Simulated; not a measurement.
Calculated with an electronic-structure code (gas phase, PBE0-D4/def2-TZVP geometries, no zero-point term in ΔE). CCSD(T)/CBS adds triple-zeta CCSD(T) − MP2 to the extrapolated MP2 energy (def2 sets, frozen cores). This one scheme is used for every species. DFT in def2-TZVPP. B3LYP here is the variant with VWN-RPA as its local correlation; programs differ in this. Each species was taken in one conformer, which may not be the lowest.

`O=C=N[SiH2]O` + `FBS` → `O[SiH2]SBF` + `N=C=O`  (ligand exchange at the Si–N bond)

```csv
level,ΔE (kJ/mol)
B2PLYP,45.6
r2SCAN,36.8
B3LYP,47.1
CCSD/def2-TZVPP,46.9
```

What does CCSD(T)/CBS give? (Best estimate.)

Computed: +40.0 kJ/mol. The listed levels differ from it by 5.6, -3.2, 7.1, 6.9 kJ/mol.

Largest T1 diagnostic among the species: 0.018.

In def2-TZVPP, CCSD(T) changes the Hartree–Fock value by −20.4 kJ/mol (the triples alone add −4.2 kJ/mol) and MP2 changes it by −21.2 kJ/mol. From PBE to PBE0 (25 % exact exchange), in def2-TZVPP and without D4, ΔE moves by +5.5 kJ/mol.

CCSD(T)/CBS has its own doubt, a few kJ/mol and more with outer-core shells, so smaller differences from it don't rank the levels.

Wall times of runs on species here (4 to 9 atoms): PBE0-D4/def2-TZVPP single point (4 runs), 0.65 to 3.5 s each; CCSD(T)/def2-TZVPP single point (4 runs), 3.2 to 74 s each. They ran on 2 to 4 threads of Intel Xeon 6975P-C or Intel Xeon Platinum 8259CL (where recorded). Some hosts were shared, so the times are rough. The program was a development build.
